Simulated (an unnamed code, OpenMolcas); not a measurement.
**A ladder of methods for C3H2F4 ((1e)-1,3,3,3-tetrafluoro-1-propene)**

C3H2F4 has 9 atoms, charge 0, and is taken as a singlet. SMILES: `F/C=C/C(F)(F)F`. The shape is that of a PBE0-D4/def2-TZVP optimisation.

Quantity: the HOMO–LUMO gap, in eV. The values are calculated.

| level | kind | program | value (eV) |
| --- | --- | --- | --- |
| BLYP/6-31G* (spherical functions) | GGA | OpenMolcas | 5.61 |
| revPBE/6-31G* (spherical functions) | GGA | OpenMolcas | 5.66 |
| r2SCAN/6-31G* (spherical functions) | meta-GGA | unnamed code | 6.12 |
| B3LYP/6-31G* (spherical functions) | global hybrid | unnamed code | 7.54 |
| M06-2X/6-31G* (spherical functions) | hybrid meta-GGA | OpenMolcas | 10.39 |
| CAM-B3LYP/6-31G* (spherical functions) | range-separated hybrid | unnamed code | 10.64 |
| wB97X/6-31G* (spherical functions) | range-separated hybrid | unnamed code | 12.78 |
| B2PLYP/6-31G* (spherical functions) | double hybrid | unnamed code | 10.73 |

The values span 5.61 to 12.78 eV. Orbital gaps aren't excitation energies, and those of double hybrids come from the SCF part alone; they tend to grow with the share of exact exchange.

Wall times with 9 atoms in the input: unnamed code (5 runs), 11 to 32 s each on one thread of Arm Neoverse V1. The times give a sense of scale. The hosts were shared, and the unnamed code was a development build.
